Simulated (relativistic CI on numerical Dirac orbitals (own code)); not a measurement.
## Level scheme of Rf52+

Computed by Dirac-Coulomb-Breit CI, KLI orbitals optimised for each configuration, QED by a radiative potential, unscaled Slater integrals (own radial code, finite nucleus).

Configuration list (outside the closed core [Ar] 3d10 4p6 4d10): 4s2 4f6, 4s2 4f5 5s, 4s2 4f5 5p, 4s 4f7, 4s2 4f5 6s. Levels of other configurations are missing.

The lowest level is 4s2 4f6 3P_0, with 45 % of that term; Hund's rules for 4s2 4f6 give 7F with J = 0, of which the calculation keeps J, while another term leads.

| No. | Configuration | Term | J | E (cm⁻¹) | % | Next component (%) |
| --- | --- | --- | --- | --- | --- | --- |
| 1 | 4s2 4f6 | 3P | 0 | 0 | 45 | 38 5D |
| 2 | 4s2 4f6 | 5D | 1 | 183622 | 54 | 25 7F |
| 3 | 4s2 4f6 | 5D | 2 | 257754 | 24 | 23 7F |
| 4 | 4s2 4f6 | 3H | 6 | 258160 | 21 | 20 3K |
| 5 | 4s2 4f6 | 3F | 3 | 287296 | 17 | 15 7F |
| 6 | 4s2 4f6 | 5G | 4 | 308668 | 15 | 14 3G |
| 7 | 4s2 4f6 | 3H | 5 | 312618 | 17 | 15 3G |
| 8 | 4s2 4f6 | 7F | 0 | 395120 | 55 | 21 3P |
| 9 | 4s2 4f6 | 7F | 2 | 408650 | 28 | 27 5D |
| 10 | 4s2 4f6 | 5G | 6 | 434218 | 28 | 23 5L |
| 11 | 4s2 4f6 | 7F | 3 | 441751 | 38 | 19 3G |
| 12 | 4s2 4f6 | 7F | 1 | 460849 | 29 | 20 3P |
| 13 | 4s2 4f6 | 3K | 7 | 462677 | 29 | 28 5L |
| 14 | 4s2 4f6 | 7F | 4 | 463821 | 33 | 22 3H |
| 15 | 4s2 4f6 | 7F | 5 | 470550 | 25 | 21 3I |
| 16 | 4s2 4f6 | 3M | 10 | 481707 | 33 | 23 1N |
| 17 | 4s2 4f6 | 3I | 5 | 485785 | 19 | 18 3H |
| 18 | 4s2 4f6 | 5D | 2 | 491053 | 26 | 22 3F |
| 19 | 4s2 4f6 | 3K | 8 | 492901 | 25 | 24 1L |
| 20 | 4s2 4f6 | 3F | 3 | 504503 | 22 | 16 5H |
| 21 | 4s2 4f6 | 5H | 4 | 506641 | 20 | 15 3F |
| 22 | 4s2 4f6 | 5G | 2 | 512123 | 27 | 18 3P |
| 23 | 4s2 4f6 | 3M | 9 | 514611 | 29 | 20 3L |
| 24 | 4s2 4f6 | 3H | 6 | 518722 | 20 | 18 1I |
| 25 | 4s2 4f6 | 3G | 4 | 523035 | 24 | 17 1G |
| 26 | 4s2 4f6 | 3H | 5 | 529125 | 27 | 18 5H |
| 27 | 4s2 4f6 | 5G | 3 | 530949 | 20 | 18 5H |
| 28 | 4s2 4f6 | 3I | 6 | 533392 | 29 | 22 3H |
| 29 | 4s2 4f6 | 3K | 7 | 538434 | 27 | 20 3L |
| 30 | 4s2 4f6 | 3L | 8 | 542033 | 29 | 21 3M |
| 31 | 4s2 4f6 | 5I | 6 | 542083 | 19 | 17 3I |
| 32 | 4s2 4f6 | 3H | 4 | 555550 | 26 | 20 3G |
| 33 | 4s2 4f6 | 3I | 7 | 572731 | 23 | 15 5H |
| 34 | 4s2 4f6 | 3H | 5 | 576411 | 27 | 19 3I |
| 35 | 4s2 4f6 | 5D | 0 | 580375 | 56 | 30 3P |
| 36 | 4s2 4f6 | 5G | 2 | 580680 | 28 | 21 3F |
| 37 | 4s2 4f6 | 3F | 3 | 584925 | 23 | 16 3G |
| 38 | 4s2 4f6 | 3K | 8 | 598346 | 38 | 23 5I |
| 39 | 4s2 4f6 | 3F | 4 | 601290 | 29 | 16 3G |
| 40 | 4s2 4f6 | 3F | 4 | 609784 | 33 | 15 3H |
| 41 | 4s2 4f6 | 3G | 5 | 614716 | 28 | 15 1H |
| 42 | 4s2 4f6 | 3I | 6 | 623425 | 23 | 22 3K |
| 43 | 4s2 4f6 | 3D | 1 | 633264 | 30 | 29 3P |
| 44 | 4s2 4f6 | 3F | 3 | 645425 | 23 | 19 7F |
| 45 | 4s2 4f6 | 3F | 2 | 647468 | 23 | 19 3D |
| 46 | 4s2 4f6 | 7F | 6 | 648755 | 25 | 19 5L |
| 47 | 4s2 4f6 | 3P | 1 | 648920 | 28 | 24 7F |
| 48 | 4s2 4f6 | 7F | 4 | 663765 | 28 | 16 3G |
| 49 | 4s2 4f6 | 7F | 5 | 667774 | 33 | 16 3I |
| 50 | 4s2 4f6 | 3O | 10 | 675784 | 40 | 38 5L |
| 51 | 4s2 4f6 | 3D | 3 | 676034 | 25 | 20 3F |
| 52 | 4s2 4f6 | 5L | 7 | 678737 | 32 | 27 5H |
| 53 | 4s2 4f6 | 3F | 2 | 680269 | 21 | 20 7F |
| 54 | 4s2 4f6 | 3H | 4 | 685050 | 36 | 13 1G |
| 55 | 4s2 4f6 | 5L | 8 | 686191 | 43 | 20 3K |
| 56 | 4s2 4f6 | 5L | 9 | 688303 | 46 | 23 3M |
| 57 | 4s2 4f6 | 5D | 3 | 696192 | 30 | 27 5H |
| 58 | 4s2 4f6 | 3O | 11 | 699187 | 63 | 37 3N |
| 59 | 4s2 4f6 | 3O | 12 | 704416 | 50 | 50 1Q |
| 60 | 4s2 4f6 | 5H | 6 | 706342 | 28 | 24 5I |
| 61 | 4s2 4f6 | 5I | 4 | 707357 | 26 | 21 3F |
| 62 | 4s2 4f6 | 3I | 5 | 708396 | 25 | 17 5F |
| 63 | 4s2 4f6 | 5H | 5 | 709700 | 29 | 21 3H |
| 64 | 4s2 4f6 | 5G | 6 | 715590 | 33 | 15 3H |
| 65 | 4s2 4f6 | 3K | 8 | 718570 | 32 | 31 3M |
| 66 | 4s2 4f6 | 3K | 7 | 718649 | 40 | 27 5I |
| 67 | 4s2 4f6 | 3P | 0 | 719207 | 41 | 24 1S |
| 68 | 4s2 4f6 | 5K | 9 | 720163 | 31 | 29 3N |
| 69 | 4s2 4f6 | 5P | 1 | 721673 | 36 | 28 5F |
| 70 | 4s2 4f6 | 3F | 2 | 721889 | 27 | 21 1D |

Energies count from the lowest computed level.

The mean weight of the leading LS term, summed over parents, in these 70 levels is 30 %, and that of the leading jj configuration (from the same eigenvectors) 88 %, so jj coupling describes them better and the LS labels are nominal.

At this charge energies of transitions that change n are usually good to better than 1 %, and those within a shell (Δn = 0) to a few per cent.

LS names give the leading component of a level, which can be under half, so a name can repeat, a term be missing and a line seem to break the LS rules.

Time and hardware: the run behind this took 2.8 s on one thread (processor not recorded).
